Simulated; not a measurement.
Isolated molecules relaxed with PBE0-D4/def2-TZVP; ΔE leaves out vibrations. CCSD(T)/CBS adds triple-zeta CCSD(T) − MP2 to the extrapolated MP2 energy (def2 sets, frozen cores). Functionals use def2-TZVPP. B3LYP here is the variant with VWN-RPA as its local correlation; programs differ in this. def2 core potentials past Kr. For I outer-core shells are correlated without core-valence functions, which leaves a few kJ/mol of doubt a bond. Each species was taken in one conformer, which may not be the lowest.

Consider the formal exchange of groups at the Si–B bond: `CN(C)B[SiH3]` + `IC1CO1` → `[SiH3][C@H]1O[C@@H]1I` + `BN(C)C`.

```csv
level,ΔE (kJ/mol),difference from CCSD(T)/CBS
PBE-D4,1.9,10.7
r2SCAN-D4,-3.9,4.9
PBE0-D4,0.4,9.2
B3LYP-D4,-7.6,1.2
ωB97X-V,-6.6,2.2
ωB97M-V,-10.4,-1.6
B2PLYP,-10.4,-1.6
PBE,1.6,10.4
r2SCAN,-4.1,4.7
PBE0,0.1,8.9
B3LYP,-7.8,1.0
HF/def2-TZVPP,-14.8,-6.0
MP2/def2-TZVPP,-13.7,-4.9
SCS-MP2/def2-TZVPP,-14.0,-5.2
CCSD/def2-TZVPP,-7.6,1.2
CCSD(T)/def2-TZVPP,-7.1,1.7
HF/def2-QZVPP,-15.4,-6.6
MP2/def2-QZVPP,-14.8,-6.0
SCS-MP2/def2-QZVPP,-15.1,-6.3
HF/CBS(def2),-15.5,-6.7
MP2/CBS(def2),-15.3,-6.5
CCSD/CBS(def2),-9.2,-0.4
CCSD(T)/CBS,-8.8,0
```

Largest T1 diagnostic among the species: 0.013.

CCSD(T)/CBS has its own doubt, a few kJ/mol and more with outer-core shells, so smaller differences from it don't rank the levels.

Wall times of runs on species here (7 to 15 atoms): PBE-D4/def2-TZVPP single point (4 runs), 2.3 to 6.5 s each; r2SCAN-D4/def2-TZVPP single point (4 runs), 3.4 to 10 s each; MP2/def2-QZVPP single point (4 runs), 19 to 55 s each; CCSD(T)/def2-TZVPP single point (4 runs), 2.2 to 5.9 min each. They ran on 2 to 4 threads of Arm Neoverse V1 or Intel Xeon Platinum 8581C (where recorded). Some hosts were shared, and the program was a development build.
